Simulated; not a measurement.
Values are calculated unless marked as measured or tabulated.
The einsteinium ion Es90+, configuration [He] 2s2 2p5 (the NIST ground configuration). Code: a radial shooting solver on a logarithmic mesh with Libxc functionals. Model: Dirac Kohn-Sham, LB94 model potential, spin-unpolarised, spherical densities, finite nucleus; open shells fill j = l - 1/2 first; Fermi nuclear charge, rms radius 5.85 fm (estimated from 0.836 A^(1/3) + 0.57 fm).

Normalised radial functions P(r) = r R(r) (large component), r in bohr:

| r | 2s1/2 | 2p1/2 | 2p3/2 |
|---|---|---|---|
| 0.001071 | 1.5035 | 0.3157 | 0.0324 |
| 0.001287 | 1.6630 | 0.3705 | 0.0452 |
| 0.00156 | 1.8355 | 0.4390 | 0.0638 |
| 0.001875 | 2.0019 | 0.5181 | 0.0885 |
| 0.002254 | 2.1633 | 0.6135 | 0.1225 |
| 0.002709 | 2.3109 | 0.7287 | 0.1688 |
| 0.003283 | 2.4375 | 0.8748 | 0.2349 |
| 0.003946 | 2.5166 | 1.0444 | 0.3205 |
| 0.004743 | 2.5354 | 1.2485 | 0.4345 |
| 0.005747 | 2.4661 | 1.5038 | 0.5919 |
| 0.006908 | 2.2885 | 1.7936 | 0.7885 |
| 0.008303 | 1.9762 | 2.1301 | 1.0385 |
| 0.009981 | 1.5068 | 2.5117 | 1.3494 |
| 0.01209 | 0.8352 | 2.9494 | 1.7430 |
| 0.01454 | 0.0214 | 3.3889 | 2.1835 |
| 0.01747 | -0.9292 | 3.8184 | 2.6717 |
| 0.021 | -1.9537 | 4.1952 | 3.1787 |
| 0.02545 | -2.9943 | 4.4736 | 3.6764 |
| 0.03059 | -3.8309 | 4.5685 | 4.0557 |
| 0.03677 | -4.3713 | 4.4422 | 4.2629 |
| 0.0442 | -4.5061 | 4.0681 | 4.2282 |
| 0.05355 | -4.1720 | 3.4328 | 3.8922 |
| 0.06437 | -3.4630 | 2.6636 | 3.2999 |
| 0.07737 | -2.5390 | 1.8551 | 2.5289 |
| 0.09375 | -1.5756 | 1.1060 | 1.6823 |
| 0.1127 | -0.8391 | 0.5729 | 0.9796 |
| 0.1355 | -0.3657 | 0.2450 | 0.4777 |
| 0.1628 | -0.1255 | 0.0831 | 0.1883 |

2s1/2: eigenvalue -36587 eV, 1 radial node at r = 0.0146 bohr, <r> = 0.0495 bohr, 90 % of the charge inside 0.0786 bohr. 2p1/2: eigenvalue -35960 eV, 0 radial nodes, <r> = 0.0394 bohr, 90 % of the charge inside 0.0673 bohr. 2p3/2: eigenvalue -30151 eV, 0 radial nodes, <r> = 0.0502 bohr, 90 % of the charge inside 0.0814 bohr.

Time and hardware: the run behind this needed 0.05 s (wall time) on one thread (processor not recorded).
